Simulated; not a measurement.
`C[O][GeH2][SeH]` + `N=C(O)[SiH3]` → `N=C(O)[SiH2][SeH]` + `C[O][GeH3]`  (formal exchange of groups at the Se–Ge bond)

Computed with an electronic-structure code on PBE0-D4/def2-TZVP structures; ΔE is electronic, products minus reactants. CBS: MP2 limit from def2 TZ/QZ plus the TZ coupled-cluster correction, frozen cores. DFT in def2-TZVPP. For Ge, Se outer-core shells are correlated without core-valence functions, which leaves a few kJ/mol of doubt a bond. Scalar relativity is left out up to krypton. Each species was taken in one conformer, which may not be the lowest.

```csv
level,ΔE (eV)
PBE0,0.24
CCSD(T)/def2-TZVPP,0.25
```

Problem. What does CCSD(T)/CBS give? (Estimate.)

Solution. Computed: +0.23 eV. The listed levels differ from it by 0.01, 0.02 eV.

Largest T1 diagnostic among the species: 0.014.

CCSD(T)/CBS has its own doubt, a few kJ/mol and more with outer-core shells, so smaller differences from it don't rank the levels.

Wall times of runs on species here: PBE0-D4/def2-TZVP vibrational analysis (2 runs), 64 to 68 s each. They ran on 2 threads of Intel Xeon 6975P-C (where recorded). Some shared hosts; development build.
